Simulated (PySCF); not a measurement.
# Polarisability and C₆ of Np(2+) (neptunium, charge +2)

[Rn] 5f4 6d1, one real determinant (an excited configuration). All numbers are calculated (PySCF 2.14, the spin-free X2C one-electron Hamiltonian (Gaussian nucleus), in ANO-RCC-VTZP (9s8p6d4f2g1h, 120 functions)). Coupled (time-dependent) response in atomic units; α is the mean over directions. The basis has no added diffuse functions, which lowers α and C₆.

```json
{"method": "UHF", "mean α (bohr³)": "80.57", "α xx, yy, zz": "13.17, 22.39, 206.1", "C₆ (like pair)": "190.2", "S(−4)": "1261000"}
```

S(−4) is the Cauchy moment in α(ω) = α(0) + S(−4) ω² + …

Spin-orbit coupling is absent.

α(iu) at UHF:

```json
{"u (hartree)": "0", "α(iu) (bohr³)": "80.57"}
{"u (hartree)": "0.0500", "α(iu) (bohr³)": "20.08"}
{"u (hartree)": "0.100", "α(iu) (bohr³)": "17.60"}
{"u (hartree)": "0.200", "α(iu) (bohr³)": "14.22"}
{"u (hartree)": "0.300", "α(iu) (bohr³)": "12.06"}
{"u (hartree)": "0.500", "α(iu) (bohr³)": "9.440"}
{"u (hartree)": "0.750", "α(iu) (bohr³)": "7.322"}
{"u (hartree)": "1.00", "α(iu) (bohr³)": "5.822"}
{"u (hartree)": "1.50", "α(iu) (bohr³)": "3.901"}
{"u (hartree)": "2.00", "α(iu) (bohr³)": "2.793"}
{"u (hartree)": "3.00", "α(iu) (bohr³)": "1.652"}
{"u (hartree)": "5.00", "α(iu) (bohr³)": "0.7920"}
```

A single London oscillator, α(iu) = α/(1 + u²/ω²), gives C₆ = (3/4) ω α². Matching the computed C₆ needs ω = 4 × 190.2 / (3 × 80.57²) = 0.0391 hartree.

For an ion, C₆ is the dispersion term alone; charge-induced terms of lower order in 1/R come first.

The components differ because the open shell of this determinant is not spherical; for a pure term their mean is the scalar polarisability.

⟨L²⟩ = 40.01 against 72 for a pure L term, so this real determinant mixes terms. Spin-orbit coupling, absent here, splits the open shell strongly.
